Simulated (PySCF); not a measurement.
Level of theory: PySCF with PBE-D3(BJ)/def2-TZVP // B3LYP-D3(BJ)/def2-SVP. Gas-phase values, no solvent. One relaxed conformer stands for a flexible species; it need not be the lowest. Delta-SCF ions had no search for a lower state. 

Reference species (SMILES): `BC1(B)CCCCC1` (neutral, multiplicity 1).

```json
{
  "vertical ionisation energy (Delta-SCF)": "9.34 eV",
  "HOMO": "-6.74 eV",
  "LUMO": "-3.44 eV"
}
```

Changed species: `B[C@@H]1CCCC[C@H]1B`.

Question: Predict the effect on the vertical ionisation energy (Delta-SCF), HOMO and LUMO.

Answer: the vertical ionisation energy (Delta-SCF) falls by 0.05 eV, to 9.29 eV; the HOMO rises by 0.08 eV, to -6.66 eV; the LUMO increases by 1.08 eV, to -2.36 eV.
